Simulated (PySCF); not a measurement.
formate (CHO2), SMILES [O-]C=O, charge -1. Atoms are numbered in the order given.

```xyz
4

O      0.0000    -1.1354     0.2095
C      0.0000     0.0000    -0.3155
O      0.0000     1.1354     0.2095
H      0.0000     0.0000    -1.4591
```
Charge -1, spin multiplicity 1.

Geometry: r2SCAN-D4/def2-TZVPD.

Method: PySCF with M06-2X/def2-TZVPD.

Mulliken values depend strongly on the basis, most of all with diffuse functions as here. ESP charges are fitted to the potential on shells at 1.4 to 2.0 van der Waals radii. Atomic charges (e):

```
atom    IAO  meta-Löwdin  ESP fit  Mulliken
----  -----  -----------  -------  --------
O1    -0.71        -0.69    -0.80     -0.67
C2     0.43         0.42     0.76      0.16
O3    -0.71        -0.69    -0.80     -0.67
H4    -0.02        -0.05    -0.16      0.17
```
